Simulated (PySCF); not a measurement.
From one molecule to another.

First species: C₆H₅NOS.
InChI=1S/C6H5NOS/c8-9-7-6-4-2-1-3-5-6/h1-5H

Second species: C₉H₁₆.
SMILES: `C#CCC[C@H](C)CCC`

Levels: PBE0/pcSseg-1 for dipole moment, HOMO energy, LUMO energy and HOMO–LUMO gap; GFN2-xTB for rotational constant A and rotational constant C. Geometries: GFN2-xTB. Each structure is a single optimised conformer of the isolated species, non-relativistic unless stated. Electronic properties by PySCF.

Dipoles, sizes and rotational constants follow the conformer. The torsions of the flexible species, by atom-mapped SMILES:
- `[O:1]=[S:2]=[N:3][c:4]1[cH:5][cH:6][cH:7][cH:8][cH:9]1`: S2–N3–C4–C5 179°
- `[CH:1]#[C:2][CH2:3][CH2:4][C@H:5]([CH3:6])[CH2:7][CH2:8][CH3:9]`: C2–C3–C4–C5 59°, C3–C4–C5–C6 -174°, C4–C5–C7–C8 58°, C5–C7–C8–C9 177°

(1) Which of the two has the higher HOMO energy, and by how much?

(2) Which of the two has the higher rotational constant A, and by how much?

(3) Which of the two has the higher rotational constant C, and by how much?

(4) Which has the higher LUMO energy?

(5) Which of the two has the higher HOMO–LUMO gap, and by how much?

(6) Which has the higher dipole moment?

## Answers

(1) The first: -7.17 eV against -7.65 eV, a difference of 0.48 eV.

(2) The first: 4.118 GHz against 2.212 GHz, a difference of 1.906 GHz.

(3) The second: 0.748 GHz against 0.711 GHz, a difference of 0.037 GHz.

(4) The second: 1.08 eV against -2.83 eV, a difference of 3.91 eV.

(5) The second: 8.73 eV against 4.34 eV, a difference of 4.39 eV.

(6) The first: 2.31 D against 0.68 D, a difference of 1.63 D.

On the first: A dipole of 2.31 D is allowed in Cs, and pure rotational transitions are dipole-allowed. The dipole matches unit charges of opposite sign 0.48 Å apart (1 e·Å = 4.8032 D).

On the second: In atomic units the dipole is 0.27 e·bohr (1 au = 2.5417 D).

Of two timed runs behind this (PBE0/pcSseg-1 NMR shielding; inputs of 14 to 25 atoms), the shorter took 25 s of wall time and the longer 47 s, on one thread of Arm Neoverse V1 (where recorded). Some hosts were shared, so the times are rough.
